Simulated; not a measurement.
The gradient vanishes at this geometry of C2H3FSi (drawn as FC#C[SiH3]).

```xyz
7

F     -3.2501     0.0000     0.0000
C     -1.9738     0.0000     0.0000
C     -0.7469     0.0000     0.0000
Si     1.1227     0.0000     0.0000
H      1.0990     1.5082     0.0000
H      1.0990    -1.5082     0.0000
H      2.6499     0.0000     0.0000
```
Charge 0, spin multiplicity 1.

Problem. Minimum or saddle, according to frozen-core MP2/def2-TZVP, restricted?

Solution. First-order saddle, 1501i cm⁻¹. Modes (cm⁻¹): 1501i, 97, 111, 364, 429, 440, 803, 894, 1172, 1198, 1399, 1954 (the lowest ones). The lowest imaginary mode moves mainly H7, H5, H6. Stepping along it and relaxing lowers the energy by 347.6 kJ/mol: the bonds are kept (that point against this one: H–Si 1.48 against 1.51/1.53 Å; C–Si 1.82 against 1.87 Å), and the point group is then C3v (minimum).  The drop is so large because silicon is square-planar at the saddle and tetrahedral at the minimum.
